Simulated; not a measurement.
Q: Valence configurations of Es (all share [Rn]). Calculated with a radial shooting solver on a logarithmic mesh with Libxc functionals: scalar-relativistic Kohn-Sham, BLYP, spin-polarised, spherical densities, finite nucleus; open shells are filled with parallel spins first (spin-orbit coupling, left out, can overturn this in heavy ions); Fermi nuclear charge, rms radius 5.85 fm (estimated from 0.836 A^(1/3) + 0.57 fm). Order these by energy: 5f11 7s2; 5f11 6d1 7s1; 5f11 6d1 7p1; 5f10 6d1 7s2; 5f11 7s1 7p1; 5f10 6d0.5 7s1.5 7p1; 5f11.5 7s1.5; 5f10 7s2 7p1; 5f10 6d1 7s1 7p1.

A: From the lowest, in eV above it: 5f11 7s2 0.000; 5f11.5 7s1.5 0.606; 5f11 6d1 7s1 2.925; 5f11 7s1 7p1 2.989; 5f10 6d1 7s2 4.207; 5f10 7s2 7p1 5.419; 5f11 6d1 7p1 6.313; 5f10 6d0.5 7s1.5 7p1 6.454; 5f10 6d1 7s1 7p1 7.368. NIST lists [Rn] 5f11 7s2 as the ground configuration; this level of theory agrees among the configurations tried. The energies are those of spherical high-spin densities, not of single terms. No valid solution was reached for [Rn] 5f12 7s1.

Time and hardware: 10 timed runs behind this (1 unconverged or failed) lasted 0.47 to 4.5 s of wall time each (median 0.49 s), on one thread of Arm Neoverse N1. The hosts were shared with other jobs.
